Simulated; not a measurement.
Reactions of CH5NOZn, SMILES `[NH2][Zn][CH2]O`.

Isolated molecules relaxed with PBE0-D4/def2-TZVP; ΔE leaves out vibrations. CBS: MP2 limit from def2 TZ/QZ plus the TZ coupled-cluster correction, frozen cores. This one scheme is used for every species. Triplets are unrestricted, without spin–orbit coupling. For Br outer-core shells are correlated without core-valence functions, which leaves a few kJ/mol of doubt a bond. Scalar relativity is left out up to krypton. One conformer a species, not always the lowest.

Problem. Order these by ΔE at CCSD(T)/CBS, lowest first. (Best estimate.)
A. `[NH2][Zn][CH2]O` → `[CH2]` (triplet) + `[NH2][Zn][OH]`
B. `[NH2][Zn][CH2]O` + HBr → `[NH2][Zn][Br]` + CH₃OH
C. `[NH2][Zn][CH2]O` + H₂S → `O[CH2][Zn][SH]` + NH₃
D. `[NH2][Zn][CH2]O` + H₂ → `O[CH2][ZnH]` + NH₃

Solution. B (-44.4 kcal/mol), C (-18.4 kcal/mol), D (+2.8 kcal/mol), A (+72.8 kcal/mol).

Largest T1 diagnostic: 0.017, for `[NH2][Zn][OH]`.

Wall-clock times of runs on species here: PBE0-D4/def2-TZVP vibrational analysis (10 runs), 0.15 to 88 s each. They ran on 2 to 4 threads of various AMD EPYC and Arm Neoverse processors (where recorded). Some shared hosts; development build.
